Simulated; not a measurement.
Neutral oganesson, 118 electrons, occupied as [Rn] 5f14 6d10 7s2 7p6 (a chosen configuration; the ground configuration is not known). Calculated with a radial shooting solver on a logarithmic mesh with Libxc functionals: non-relativistic Kohn-Sham, exchange-only B88, spin-polarised, spherical densities, point nucleus; relativity is left out, which matters for an element this heavy.

Unscreened Slater integrals over Kohn-Sham orbitals (cm^-1). They are taken over the spin-up orbitals.

\begin{tabular}{lr}
integral & value \\ \hline
F0(7p,7p) & 70008 \\
F2(7p,7p) & 38083 \\
F0(7p,7s) & 75735 \\
G1(7p,7s) & 50542 \\
F0(7p,6d) & 86633 \\
F2(7p,6d) & 26904 \\
G1(7p,6d) & 7267.5 \\
G3(7p,6d) & 6917.3 \\
F0(7p,6p) & 88073 \\
F2(7p,6p) & 22690 \\
G0(7p,6p) & 3310.3 \\
G2(7p,6p) & 4720.9 \\
F0(7s,7s) & 83504 \\
F0(7s,6d) & 100300 \\
G2(7s,6d) & 12852 \\
F0(7s,6p) & 102510 \\
G1(7s,6p) & 6660.5 \\
F0(6d,6d) & 155860 \\
F2(6d,6d) & 84716 \\
F4(6d,6d) & 58015 \\
F0(6d,6p) & 167220 \\
F2(6d,6p) & 89538 \\
G1(6d,6p) & 111020 \\
G3(6d,6p) & 70630 \\
F0(6p,6p) & 182290 \\
F2(6p,6p) & 100570 \\
\end{tabular}

Cost: the run behind this took 0.52 s (wall time) on one thread (processor not recorded).
